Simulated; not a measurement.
Basis sets compared for Ge(OAc)2 (C₄H₆GeO₄). Charge 0, multiplicity 1. Geometry PBE-D4/def2-SVP. The program on 4 threads of Arm Neoverse V1 on a shared host; times are rough, and most runs start from earlier orbitals.

```csv
atom,x (Å),y (Å),z (Å)
Ge1,0.7553,-0.8000,-1.6272
O2,0.0006,1.3018,-1.8923
C3,-1.0781,0.8639,-1.4049
C4,-2.2994,1.7234,-1.2412
O5,-1.1297,-0.3780,-1.0232
H6,-2.1472,2.7065,-1.7202
H7,-2.4990,1.8636,-0.1590
H8,-3.1825,1.2097,-1.6696
O9,0.7977,-2.1480,0.1742
C10,1.3845,-1.1884,0.7465
C11,1.8702,-1.2681,2.1660
O12,1.5670,-0.0852,0.0827
H13,1.7687,-2.2977,2.5520
H14,1.2692,-0.5762,2.7913
H15,2.9226,-0.9273,2.2249
```

Binding counts from free atoms (Ge triplet, O triplet, C triplet, H doublet) in the same basis, without a counterpoise term.

```json
{"level": "PBE-D4/def2-SVP", "functions": "174", "energy (Eh)": "-2532.6458", "HOMO (eV)": "-6.07", "LUMO (eV)": "-1.50", "binding per atom (eV)": "4.81", "wall time": "3.1 s"}
{"level": "PBE-D4/def2-TZVP (with forces)", "functions": "332", "energy (Eh)": "-2533.4361", "HOMO (eV)": "-6.18", "LUMO (eV)": "-1.62", "binding per atom (eV)": "4.74", "wall time": "9.5 s"}
{"level": "PBE0-D4/def2-SVP", "functions": "174", "energy (Eh)": "-2532.6913", "HOMO (eV)": "-7.33", "LUMO (eV)": "-0.62", "binding per atom (eV)": "4.63", "wall time": "6 s"}
{"level": "PBE0-D4/def2-TZVP", "functions": "332", "energy (Eh)": "-2533.4791", "HOMO (eV)": "-7.37", "LUMO (eV)": "-0.69", "binding per atom (eV)": "4.57", "wall time": "18 s"}
{"level": "BHLYP-D4/def2-TZVP", "functions": "332", "energy (Eh)": "-2533.9761", "HOMO (eV)": "-8.50", "LUMO (eV)": "0.25", "binding per atom (eV)": "4.32", "wall time": "16 s"}
```

(1) Estimate the rows for PBE-D4/def2-TZVPD, PBE0-D4/def2-TZVPD, BHLYP-D4/def2-TZVPD.

## Answers

(1) 
```csv
level,functions,energy (Eh),HOMO (eV),LUMO (eV),binding per atom (eV),wall time
PBE-D4/def2-TZVPD,416,-2533.4394,-6.23,-1.72,4.74,14 s
PBE0-D4/def2-TZVPD,416,-2533.4818,-7.40,-0.82,4.57,28 s
BHLYP-D4/def2-TZVPD,416,-2533.9786,-8.52,0.03,4.32,34 s
```
